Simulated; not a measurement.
**Molecular dynamics of Cl$_{2}$FGe$_{2}$H$_{5}$**

input.yaml

```yaml
crystal:
  periodic: [false, false, false]
  atoms:
    - { symbol: Ge, position_ang: [-0.279949, -0.02537, -0.043966] }
    - { symbol: H, position_ang: [0.039779, 0.311043, 1.68561] }
    - { symbol: Cl, position_ang: [1.912432, -0.231266, -0.147311] }
    - { symbol: Cl, position_ang: [-0.634536, 1.873668, -0.961077] }
    - { symbol: Ge, position_ang: [-1.195851, -2.100513, -0.949129] }
    - { symbol: H, position_ang: [-1.172102, -3.111547, 0.196363] }
    - { symbol: H, position_ang: [-2.619969, -1.804942, -1.406936] }
    - { symbol: H, position_ang: [-0.307332, -2.560239, -2.103756] }
    - { symbol: F, position_ang: [-1.966937, 0.088827, 1.110486] }
    - { symbol: H, position_ang: [-0.868736, 0.270736, 1.708812] }
basis:
  gaussian: { orbitals: def2-SVP }
hamiltonian:
  xc: hf
md:
  timestep: 0.5
  n_steps: 200
  ensemble: nve
  temperature: 100.0
  initial_velocities: maxwell_boltzmann
  seed: 8095
```

Launched with:

```bash
$ dft run input.yaml --threads 4 --pin off --max-ram 5120MiB --backend cpu --events-out ev --progress --plain --runs-dir out
```

It starts at the highest image of a converged band. Of that band: Neighbouring images differ by up to 2.4 eV, so the band resolves the path poorly. A vibrational analysis at the climbing image gives one clearly imaginary mode, 1475i cm⁻¹: a first-order saddle point.

Output, in part (one step line in 4, the closing report, with atoms numbered from 0):

```
md step     0: t =     0.00 fs  T =   100.0 K  F+E_penalty+E_count = -140715.19143327 eV  E_kin = 0.103408 eV  conserved = -140715.08802527 eV  (37 SCF iters)
md step     4: t =     2.00 fs  T =    91.4 K  F+E_penalty+E_count = -140715.18241020 eV  E_kin = 0.094472 eV  conserved = -140715.08793795 eV  (27 SCF iters)
md step     8: t =     4.00 fs  T =    81.7 K  F+E_penalty+E_count = -140715.17233839 eV  E_kin = 0.084473 eV  conserved = -140715.08786561 eV  (37 SCF iters)
md step    12: t =     6.00 fs  T =    87.5 K  F+E_penalty+E_count = -140715.17834736 eV  E_kin = 0.090489 eV  conserved = -140715.08785813 eV  (35 SCF iters)
md step    16: t =     8.00 fs  T =   115.7 K  F+E_penalty+E_count = -140715.20733944 eV  E_kin = 0.119672 eV  conserved = -140715.08766787 eV  (35 SCF iters)
md step    20: t =    10.00 fs  T =   216.7 K  F+E_penalty+E_count = -140715.31133485 eV  E_kin = 0.224114 eV  conserved = -140715.08722054 eV  (34 SCF iters)
md step    24: t =    12.00 fs  T =   456.8 K  F+E_penalty+E_count = -140715.56243941 eV  E_kin = 0.472341 eV  conserved = -140715.09009853 eV  (34 SCF iters)
md step    28: t =    14.00 fs  T =   455.1 K  F+E_penalty+E_count = -140715.55594022 eV  E_kin = 0.470606 eV  conserved = -140715.08533466 eV  (34 SCF iters)
md step    32: t =    16.00 fs  T =   783.9 K  F+E_penalty+E_count = -140715.90597312 eV  E_kin = 0.810608 eV  conserved = -140715.09536506 eV  (34 SCF iters)
md step    36: t =    18.00 fs  T =   539.8 K  F+E_penalty+E_count = -140715.64378676 eV  E_kin = 0.558153 eV  conserved = -140715.08563379 eV  (35 SCF iters)
md step    40: t =    20.00 fs  T =   907.0 K  F+E_penalty+E_count = -140716.02879462 eV  E_kin = 0.937883 eV  conserved = -140715.09091158 eV  (34 SCF iters)
md step    44: t =    22.00 fs  T =  1041.2 K  F+E_penalty+E_count = -140716.16337536 eV  E_kin = 1.076710 eV  conserved = -140715.08666510 eV  (23 SCF iters)
md step    48: t =    24.00 fs  T =  1238.9 K  F+E_penalty+E_count = -140716.37638045 eV  E_kin = 1.281165 eV  conserved = -140715.09521523 eV  (34 SCF iters)
md step    52: t =    26.00 fs  T =  1013.4 K  F+E_penalty+E_count = -140716.13345751 eV  E_kin = 1.047908 eV  conserved = -140715.08554947 eV  (35 SCF iters)
md step    56: t =    28.00 fs  T =  1396.5 K  F+E_penalty+E_count = -140716.53595705 eV  E_kin = 1.444104 eV  conserved = -140715.09185256 eV  (34 SCF iters)
md step    60: t =    30.00 fs  T =  1460.0 K  F+E_penalty+E_count = -140716.59405094 eV  E_kin = 1.509805 eV  conserved = -140715.08424589 eV  (34 SCF iters)
md step    64: t =    32.00 fs  T =  1691.0 K  F+E_penalty+E_count = -140716.84414888 eV  E_kin = 1.748669 eV  conserved = -140715.09548019 eV  (33 SCF iters)
md step    68: t =    34.00 fs  T =  1421.9 K  F+E_penalty+E_count = -140716.55503590 eV  E_kin = 1.470362 eV  conserved = -140715.08467399 eV  (35 SCF iters)
md step    72: t =    36.00 fs  T =  1890.9 K  F+E_penalty+E_count = -140717.05090271 eV  E_kin = 1.955318 eV  conserved = -140715.09558481 eV  (33 SCF iters)
md step    76: t =    38.00 fs  T =  1728.4 K  F+E_penalty+E_count = -140716.87016950 eV  E_kin = 1.787296 eV  conserved = -140715.08287340 eV  (35 SCF iters)
md step    80: t =    40.00 fs  T =  1862.7 K  F+E_penalty+E_count = -140717.01843589 eV  E_kin = 1.926224 eV  conserved = -140715.09221144 eV  (34 SCF iters)
md step    84: t =    42.00 fs  T =  1725.9 K  F+E_penalty+E_count = -140716.87027917 eV  E_kin = 1.784679 eV  conserved = -140715.08560049 eV  (35 SCF iters)
md step    88: t =    44.00 fs  T =  2140.3 K  F+E_penalty+E_count = -140717.31021689 eV  E_kin = 2.213215 eV  conserved = -140715.09700150 eV  (34 SCF iters)
md step    92: t =    46.00 fs  T =  1944.2 K  F+E_penalty+E_count = -140717.09735234 eV  E_kin = 2.010470 eV  conserved = -140715.08688229 eV  (32 SCF iters)
md step    96: t =    48.00 fs  T =  1941.7 K  F+E_penalty+E_count = -140717.09706538 eV  E_kin = 2.007877 eV  conserved = -140715.08918811 eV  (32 SCF iters)
md step   100: t =    50.00 fs  T =  1953.1 K  F+E_penalty+E_count = -140717.10736793 eV  E_kin = 2.019689 eV  conserved = -140715.08767863 eV  (33 SCF iters)
md step   104: t =    52.00 fs  T =  2157.3 K  F+E_penalty+E_count = -140717.32689255 eV  E_kin = 2.230803 eV  conserved = -140715.09608971 eV  (32 SCF iters)
md step   108: t =    54.00 fs  T =  1992.6 K  F+E_penalty+E_count = -140717.15215591 eV  E_kin = 2.060470 eV  conserved = -140715.09168585 eV  (32 SCF iters)
md step   112: t =    56.00 fs  T =  1911.3 K  F+E_penalty+E_count = -140717.06394526 eV  E_kin = 1.976446 eV  conserved = -140715.08749945 eV  (33 SCF iters)
md step   116: t =    58.00 fs  T =  2029.5 K  F+E_penalty+E_count = -140717.18740626 eV  E_kin = 2.098615 eV  conserved = -140715.08879118 eV  (33 SCF iters)
md step   120: t =    60.00 fs  T =  2092.2 K  F+E_penalty+E_count = -140717.25586266 eV  E_kin = 2.163506 eV  conserved = -140715.09235701 eV  (32 SCF iters)
md step   124: t =    62.00 fs  T =  2049.1 K  F+E_penalty+E_count = -140717.21379747 eV  E_kin = 2.118921 eV  conserved = -140715.09487629 eV  (32 SCF iters)
md step   128: t =    64.00 fs  T =  1916.5 K  F+E_penalty+E_count = -140717.06876962 eV  E_kin = 1.981852 eV  conserved = -140715.08691742 eV  (33 SCF iters)
md step   132: t =    66.00 fs  T =  2122.0 K  F+E_penalty+E_count = -140717.28592883 eV  E_kin = 2.194299 eV  conserved = -140715.09162990 eV  (32 SCF iters)
md step   136: t =    68.00 fs  T =  1916.7 K  F+E_penalty+E_count = -140717.06684907 eV  E_kin = 1.982066 eV  conserved = -140715.08478340 eV  (32 SCF iters)
md step   140: t =    70.00 fs  T =  2056.0 K  F+E_penalty+E_count = -140717.22132726 eV  E_kin = 2.126036 eV  conserved = -140715.09529143 eV  (32 SCF iters)
md step   144: t =    72.00 fs  T =  1868.8 K  F+E_penalty+E_count = -140717.01826861 eV  E_kin = 1.932492 eV  conserved = -140715.08577662 eV  (33 SCF iters)
md step   148: t =    74.00 fs  T =  2169.7 K  F+E_penalty+E_count = -140717.33863537 eV  E_kin = 2.243692 eV  conserved = -140715.09494304 eV  (32 SCF iters)
md step   152: t =    76.00 fs  T =  1843.7 K  F+E_penalty+E_count = -140716.98809323 eV  E_kin = 1.906537 eV  conserved = -140715.08155655 eV  (33 SCF iters)
md step   156: t =    78.00 fs  T =  2041.2 K  F+E_penalty+E_count = -140717.20371398 eV  E_kin = 2.110792 eV  conserved = -140715.09292158 eV  (33 SCF iters)
md step   160: t =    80.00 fs  T =  1925.0 K  F+E_penalty+E_count = -140717.07741092 eV  E_kin = 1.990596 eV  conserved = -140715.08681510 eV  (33 SCF iters)
md step   164: t =    82.00 fs  T =  2121.6 K  F+E_penalty+E_count = -140717.29036833 eV  E_kin = 2.193919 eV  conserved = -140715.09644974 eV  (32 SCF iters)
md step   168: t =    84.00 fs  T =  1853.4 K  F+E_penalty+E_count = -140717.00234835 eV  E_kin = 1.916515 eV  conserved = -140715.08583308 eV  (33 SCF iters)
md step   172: t =    86.00 fs  T =  1977.6 K  F+E_penalty+E_count = -140717.13476364 eV  E_kin = 2.045017 eV  conserved = -140715.08974614 eV  (33 SCF iters)
md step   176: t =    88.00 fs  T =  1972.9 K  F+E_penalty+E_count = -140717.12787450 eV  E_kin = 2.040187 eV  conserved = -140715.08768745 eV  (34 SCF iters)
md step   180: t =    90.00 fs  T =  2069.9 K  F+E_penalty+E_count = -140717.23619997 eV  E_kin = 2.140468 eV  conserved = -140715.09573236 eV  (33 SCF iters)
md step   184: t =    92.00 fs  T =  1950.4 K  F+E_penalty+E_count = -140717.10968728 eV  E_kin = 2.016894 eV  conserved = -140715.09279305 eV  (32 SCF iters)
md step   188: t =    94.00 fs  T =  1961.1 K  F+E_penalty+E_count = -140717.11617000 eV  E_kin = 2.027934 eV  conserved = -140715.08823632 eV  (32 SCF iters)
md step   192: t =    96.00 fs  T =  2030.6 K  F+E_penalty+E_count = -140717.18959455 eV  E_kin = 2.099796 eV  conserved = -140715.08979806 eV  (34 SCF iters)
md step   196: t =    98.00 fs  T =  1886.9 K  F+E_penalty+E_count = -140717.03918579 eV  E_kin = 1.951226 eV  conserved = -140715.08795998 eV  (32 SCF iters)
md step   200: t =   100.00 fs  T =  2034.9 K  F+E_penalty+E_count = -140717.20037099 eV  E_kin = 2.104236 eV  conserved = -140715.09613461 eV  (34 SCF iters)
Total energy: -140717.20037099 eV, -5171.2617320895 hartree
Atom 0 at     0.173807    -0.072586    -0.112794 Å, force     0.418591     0.083698     2.294747 eV/Å
Atom 1 at     0.174138     0.259937     1.510914 Å, force    -0.108109    -0.399932    -1.888817 eV/Å
Atom 2 at     2.283468    -0.334622    -0.586171 Å, force    -0.249423     0.088841    -0.091060 eV/Å
Atom 3 at    -0.648039     1.630329    -1.105404 Å, force    -0.026508     0.643128    -0.294446 eV/Å
Atom 4 at    -1.133300    -1.930663    -0.961496 Å, force    -0.360458    -0.213498     0.264823 eV/Å
Atom 5 at    -1.162086    -3.039841     0.082895 Å, force     0.083252    -0.184890     0.071881 eV/Å
Atom 6 at    -2.589315    -1.489395    -1.197029 Å, force     0.200175     0.084724    -0.038582 eV/Å
Atom 7 at    -0.463268    -2.391826    -2.234655 Å, force     0.060959    -0.114891    -0.315992 eV/Å
Atom 8 at    -4.445366     0.248543     2.515721 Å, force    -0.572704     0.142323     0.869808 eV/Å
Atom 9 at    -3.951007     0.112469     1.792973 Å, force     0.554224    -0.129505    -0.872362 eV/Å
Dipole moment:    -0.069808    -0.447874    -0.202723 e Å
```

The run went to its last step. The conserved energy stayed within 0.95 meV per atom of its start (net change -0.81 meV per atom), so the integration is sound. The kinetic energy rose, since the run started high on the potential surface and went downhill. It ends in pieces (Cl2Ge2H4 + FH), so much of that is their flight and rotation, not heat. A run of 0.1 ps of so small a system gives no equilibrium averages. The orbitals stay closed-shell, which can raise the energy where a bond breaks towards radicals; this wasn't checked here.

Between its relaxed ends the band would form Ge1–F9, H2–H10 and break Ge1–H2, F9–H10. These pairs go: Ge1–F9 2.05 → 5.32 Å, H2–H10 0.91 → 4.14 Å, Ge1–H2 1.79 → 1.66 Å, F9–H10 1.26 → 0.89 Å. In the last frame they stand as before the step (other bonds may differ from the relaxed reactants and products). Also parted: Ge1–H10 1.87 → 4.55 Å. It ends as Cl2Ge2H4 + FH. Pairs count as bonded within 1.25 times the sum of covalent radii (0.12 Å more for H–H).

Last frame:

```xyz
10
Properties=species:S:1:pos:R:3
Ge 0.174 -0.073 -0.113
H 0.174 0.260 1.511
Cl 2.284 -0.335 -0.586
Cl -0.648 1.630 -1.105
Ge -1.133 -1.931 -0.962
H -1.162 -3.040 0.083
H -2.589 -1.489 -1.197
H -0.463 -2.392 -2.235
F -4.445 0.248 2.516
H -3.951 0.113 1.793
```

Time of the run: 7.3 min on 4 threads of Arm Neoverse V1, on a shared host, peak memory 0.42 GiB.
